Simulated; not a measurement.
Excited configurations of the plutonium ion Pu2+: one electron is placed in a higher orbital outside [Rn] 5f5. The ground configuration is [Rn] 5f6. Calculated with a radial shooting solver on a logarithmic mesh with Libxc functionals: scalar-relativistic Kohn-Sham, PBE, spin-polarised, spherical densities, finite nucleus; open shells are filled with parallel spins first (spin-orbit coupling, left out, can overturn this in heavy ions); Fermi nuclear charge, rms radius 5.8948 fm. Excitation = E - E(ground); binding = E(ion) - E, where the ion is the core of charge +3; n* = 3/sqrt(2 binding) in atomic units, and the quantum defect is n - n*.

[
 {"outer orbital": "6d", "excitation (eV)": "3.754", "binding (eV)": "19.060", "n*": "2.535", "quantum defect": "3.465", "eigenvalue (eV)": "-15.022", "<r> (bohr)": "2.628"},
 {"outer orbital": "6f", "excitation (eV)": "14.854", "binding (eV)": "7.960", "n*": "3.922", "quantum defect": "2.078", "eigenvalue (eV)": "-6.397", "<r> (bohr)": "5.851"},
 {"outer orbital": "7s", "excitation (eV)": "3.060", "binding (eV)": "19.754", "n*": "2.490", "quantum defect": "4.510", "eigenvalue (eV)": "-16.696", "<r> (bohr)": "3.336"},
 {"outer orbital": "7p", "excitation (eV)": "8.455", "binding (eV)": "14.359", "n*": "2.920", "quantum defect": "4.080", "eigenvalue (eV)": "-12.082", "<r> (bohr)": "4.227"},
 {"outer orbital": "7d", "excitation (eV)": "13.520", "binding (eV)": "9.294", "n*": "3.630", "quantum defect": "3.370", "eigenvalue (eV)": "-7.848", "<r> (bohr)": "5.995"},
 {"outer orbital": "7f", "excitation (eV)": "17.486", "binding (eV)": "5.328", "n*": "4.794", "quantum defect": "2.206", "eigenvalue (eV)": "-4.444", "<r> (bohr)": "9.986"}
]

The Delta-SCF ionisation energy is 22.814 eV (NIST Atomic Spectra Database: 21.1 eV, semi-empirical). Self-interaction in the functional shifts the binding energies and quantum defects, so they are the method's values and not measured ones. Open shells are spherical and high-spin; term and fine-structure splittings are not resolved. Spin-orbit splitting is averaged out at the scalar-relativistic level.

Time and hardware: 8 timed runs behind this took 0.43 to 0.52 s of wall time each (median 0.45 s), on one thread (processor not recorded).
